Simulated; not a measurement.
The molybdenum ion Mo4+, configuration [Kr] 4d2.

All-electron calculation, non-relativistic Kohn-Sham, SCAN, spin-unpolarised, spherical densities, point nucleus; meta-GGA in the generalised Kohn-Sham scheme; relativity is left out, which matters for an element this heavy. Program: a radial shooting solver on a logarithmic mesh with Libxc functionals.

Energy parts (Ry):
part                        energy
total                  -7948.87750
kinetic                 7945.36788
electron-nucleus      -18790.98404
Hartree                 3137.79071
exchange-correlation    -241.05205

Orbitals (lengths in bohr, moments of r in powers of bohr; r(90%) holds 90 % of the orbital's charge):
orbital,occ.,eigenvalue (Ry),r(90%),<r^2>
1s,2,-1427.060,0.0646,0.001765
2s,2,-202.2468,0.244,0.02957
2p,6,-186.3296,0.221,0.02256
3s,2,-37.68159,0.648,0.2209
3p,6,-31.51193,0.656,0.2198
3d,10,-20.30394,0.660,0.2059
4s,2,-8.06731,1.61,1.403
4p,6,-6.25806,1.76,1.646
4d,2,-3.41432,2.28,2.607

The highest occupied level is 4d at -46.454 eV. The density falls to 0.001 e/bohr^3 at r = 3.02 bohr. For comparison, the ionisation energy in NIST's Atomic Spectra Database is 54.42 eV (semi-empirical). In exact Kohn-Sham theory the highest level is minus the ionisation energy, but local and semilocal functionals leave it too shallow, through self-interaction and a potential that decays too fast; potentials with the right tail come closer.

Beside tabulated values, note that spin-unpolarised runs miss the spin-polarisation part of the exchange energy of open shells.

The run behind this needed 0.09 s of wall time on one thread (processor not recorded).
